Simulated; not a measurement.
Yb XXV, configuration [Kr] 4d10 (the NIST ground configuration). Method: Dirac Kohn-Sham, RPBE, spin-unpolarised, spherical densities, point nucleus; computed with a radial shooting solver on a logarithmic mesh with Libxc functionals.

Normalised radial functions P(r) = r R(r) (large component), r in bohr:

```
   r/bohr * 4p1/2 (the largest magnitude, 1.71, reaches the edge; | marks zero)
 0.001037                             *
  0.00117                             *
 0.001329                             *
 0.001499                             *
  0.00169                             *
 0.001905                             *
 0.002165                             |*
 0.002442                             |*
 0.002753                             |*
 0.003129                             |*
 0.003528                             |*
 0.003977                             |*
 0.004521                             |*
 0.005097                             |*
 0.005747                             | *
 0.006479                             | *
 0.007364                             | *
 0.008303                             |  *
 0.009362                             |  *
  0.01064                             |   *
    0.012                             |   *
  0.01353                             |    *
  0.01537                             |     *
  0.01733                             |      *
  0.01954                             |       *
  0.02204                             |        *
  0.02504                             |        *
  0.02824                             |         *
  0.03184                             |          *
  0.03618                             |          *
   0.0408                             |          *
    0.046                             |          *
  0.05228                             |        *
  0.05895                             |       *
  0.06646                             |    *
  0.07494                             | *
  0.08517                           * |
  0.09603                       *     |
   0.1083                   *         |
   0.1231                *            |
   0.1387             *               |
   0.1564             *               |
   0.1778              *              |
   0.2005                  *          |
    0.226                        *    |
   0.2548                             |  *
   0.2896                             |          *
   0.3266                             |                 *
   0.3682                             |                       *
   0.4185                             |                          *
   0.4718                             |                          *
    0.532                             |                       *
   0.6046                             |                   *
   0.6817                             |              *
   0.7686                             |         *
   0.8667                             |     *
    0.985                             |  *
    1.111                             |*
    1.252                             |*
    1.423                             *
    1.605                             *
```

4p1/2: eigenvalue -1076.4 eV, 2 radial nodes at r = 0.0803, 0.244 bohr, <r> = 0.465 bohr, 90 % of the charge inside 0.668 bohr.

The calculation behind this took 0.15 s on one thread (processor not recorded).
